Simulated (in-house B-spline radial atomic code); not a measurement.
B97-1 excitations of neutral radium

Method: B97-1. Computed with a B-spline radial code for spherical atoms: linear response of the closed shell [Rn] 7s2 with the functional's adiabatic kernel; scalar-relativistic (spin-free one-electron X2C), finite nucleus, no spin-orbit coupling, no double excitations, S, P, D and F terms only; shells from n = 5 respond.

Spin-orbit coupling is strong here, so these LS terms don't match observed levels.

Command:
```bash
python run_td.py task.json out
```
Settings (radii: box in bohr, nucleus in fm):
```
Z                        88
electrons                88
configuration            [Rn] 7s2
hamiltonian              x2c
method                   b97_1
box_radius               75
rms_radius               5.7211
intervals                76
```

Time taken, with all properties: 3.4 s on 1 thread of Arm Neoverse N1 (shared host).

The lowest states, in the order of their Tamm-Dancoff energies; the method's threshold (minus the highest occupied level) is 3.591 eV. Labels give the largest channel, * marks a mixed state, and oscillator strengths are full-response dipole values. Measured ¹D terms are left out, since they can mix with doubly excited terms. Semilocal kernels can invert the small singlet-triplet splittings of Rydberg terms. Energies in eV:

```json
{"state": "7s → 6d 3D", "full response": "1.687", "Tamm-Dancoff": "1.717", "oscillator strength": "-", "measured (J-weighted term)": "1.769"}
{"state": "7s → 7p 3P", "full response": "2.044", "Tamm-Dancoff": "2.079", "oscillator strength": "-", "measured (J-weighted term)": "1.908"}
{"state": "7s → 6d 1D", "full response": "?", "Tamm-Dancoff": "?", "oscillator strength": "-", "measured (J-weighted term)": "-"}
{"state": "7s → 7p 1P", "full response": "2.591", "Tamm-Dancoff": "2.687", "oscillator strength": "1.98", "measured (J-weighted term)": "2.568"}
{"state": "7s → 8s 3S", "full response": "3.030", "Tamm-Dancoff": "3.045", "oscillator strength": "-", "measured (J-weighted term)": "3.317"}
{"state": "7s → 8s 1S", "full response": "?", "Tamm-Dancoff": "?", "oscillator strength": "-", "measured (J-weighted term)": "-"}
{"state": "7s → 8p 3P", "full response": "3.376", "Tamm-Dancoff": "3.383", "oscillator strength": "-", "measured (J-weighted term)": "3.928"}
```

**Question.** Where does 7s → 8s 1S lie?

**Answer.** At 3.234 eV in full response, 3.240 eV in Tamm-Dancoff.

**Question.** Where does 7s → 6d 1D lie?

**Answer.** At 2.122 eV in full response, 2.149 eV in Tamm-Dancoff.

**Question.** How large is the singlet-triplet splitting of 7s → 6d (D terms) in Tamm-Dancoff?

**Answer.** 0.432 eV, from the unrounded values.

**Question.** What polarisabilities and dispersion coefficient does the method give?

**Answer.** Dipole 245 bohr³, quadrupole 7930 bohr⁵, C6 4866 hartree·bohr⁶ for two such species. Recommended dipole value: 246 ± 4 bohr³ (Schwerdtfeger and Nagle, table of static dipole polarizabilities (2023 update)), which includes relativity and correlation.
